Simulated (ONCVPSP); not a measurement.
Building the ONCV potential for Tl (Z = 81) (revPBE, scalar-relativistic).

ONCVPSP 4.0.1 was run on this input:

```
# ATOM AND REFERENCE CONFIGURATION
# atsym  z   nc   nv     iexc    psfile
  Tl 81.00   13    2  -102130      upf
#
#   n    l    f
    1    0    2.00
    2    0    2.00
    2    1    6.00
    3    0    2.00
    3    1    6.00
    3    2   10.00
    4    0    2.00
    4    1    6.00
    4    2   10.00
    4    3   14.00
    5    0    2.00
    5    1    6.00
    5    2   10.00
    6    0    2.00
    6    1    1.00
#
# PSEUDOPOTENTIAL AND OPTIMIZATION
# lmax
    1
#
#   l,   rc,      ep,       ncon, nbas, qcut
    0    1.60    0.00    4    8    4.00
    1    2.30    0.00    4    7    3.70
#
# LOCAL POTENTIAL
# lloc, lpopt,  rc(5),   dvloc0
    4    5    1.05    0.00
#
# VANDERBILT-KLEINMAN-BYLANDER PROJECTORs
# l, nproj, debl
    0    1    2.40
    1    2    2.40
#
# MODEL CORE CHARGE
# icmod, fcfact, rcfact
    2    0.60    0.80
#
# LOG DERIVATIVE ANALYSIS
# epsh1, epsh2, depsh
   -2.00    5.00    0.02
#
# OUTPUT GRID
# rlmax, drl
    6.00    0.01
#
# TEST CONFIGURATIONS
# ncnf
    4
# nvcnf
#   n    l    f
    2
    6    0    2.00
    6    1    0.00
#
    2
    6    0    1.00
    6    1    0.00
#
    2
    6    0    2.00
    6    1    0.50
#
    2
    6    0    1.00
    6    1    2.00
#
```

Command:

```bash
oncvpsp.x < Tl.dat > Tl.out
```

The program printed (shortened: citation, most of the input echo, consistency checks and plot data are left out):

```
ONCVPSP  (Optimized Norm-Conservinng Vanderbilt PSeudopotential)
scalar-relativistic version 4.0.1

#   n    l    f        energy (Ha)
    1    0    2.00    -3.1472380E+03
    2    0    2.00    -5.6035374E+02
    2    1    6.00    -4.8182574E+02
    3    0    2.00    -1.3375234E+02
    3    1    6.00    -1.1115687E+02
    3    2   10.00    -8.7785611E+01
    4    0    2.00    -2.9854117E+01
    4    1    6.00    -2.2449783E+01
    4    2   10.00    -1.3780694E+01
    4    3   14.00    -4.1881131E+00
    5    0    2.00    -4.8120486E+00
    5    1    6.00    -2.7951596E+00
    5    2   10.00    -5.6817968E-01
    6    0    2.00    -3.4821372E-01
    6    1    1.00    -8.4093353E-02

Reference configufation results
  iterations    25
  all-electron total energy (Ha)   -2.02463522D+04

Begin loop to  construct optimized pseudo wave functions
and semi-local pseudopoentials for all angular momenta

Calculating optimized projector #   1

 for l=   0

    Fraction of norm inside rc  0.131448
    Optimizing pswf for qcut=   4.00 a_B^-1,  ecut=   8.00 Ha

optimize: ERROR ps0norm > uunorm, code will stop
```

The run stopped because the continuity conditions at rc already need more norm inside rc than the all-electron wave has, so norm conservation cannot be met.

The run took about 0.4 s on one core of a shared server CPU.
